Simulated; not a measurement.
CH₃BrF₂, singlet: a pair in one relaxed arrangement.

in.yaml

```yaml
crystal:
  periodic: [false, false, false]
  atoms:
    - {symbol: Br, position_ang: [0.321878, -0.321525, -3.287434]}
    - {symbol: H, position_ang: [-0.076346, -0.031861, -1.952367]}
    - {symbol: F, position_ang: [0.469566, -1.075819, 0.689266]}
    - {symbol: C, position_ang: [-0.043815, 0.093508, 1.122186]}
    - {symbol: F, position_ang: [-0.619074, 0.722144, 0.062832]}
    - {symbol: H, position_ang: [-0.818477, -0.108511, 1.865694]}
    - {symbol: H, position_ang: [0.766168, 0.722062, 1.499823]}
basis:
  gaussian: {orbitals: STO-3G}
hamiltonian: {xc: hf}
```

Command:

```bash
dft run in.yaml --threads 4 --pin off --events-out ev --progress --plain --max-ram 9574MiB
```

The run's output:

```
Functional definition: HF
  name "HF"
  cite "Fock, Z. Phys. 61, 126 (1930) doi:10.1007/BF01340294"
  parent pbe
  exchange = exact_x
  correlation = 0
437 factors; integrals over basis functions are off by at most 3.3e-5 eV
mean field evaluation 1: about -75639.9309 eV, gradient 3.1e1 eV
mean field evaluation 2: about -75640.0787 eV, gradient 3.1e1 eV
mean field evaluation 4: about -75643.6994 eV, gradient 1.7e0 eV
mean field evaluation 8: about -75643.7139 eV, gradient 4.8e-4 eV
mean field -75643.71386480 eV, -2779.8552113807 hartree, gradient 4.5e-6 eV, S^2 0.000000; 0 other end points of the search recorded, 0 dependent functions left out
reference -75643.71386480 eV, -2779.8552113807 hartree; 31, 31 occupied and 5, 5 virtual orbitals, 437 factors
Total energy: -75643.71386480 eV, -2779.8552113807 hartree
```

The lines “mean field evaluation” count trial sets of orbitals through the whole run, from several starts and some on an approximate energy, so they need not fall steadily or lie above the final value.

Hardware: 4 CPU threads of an Arm Neoverse V1, shared host. Wall time about 0.1 s.
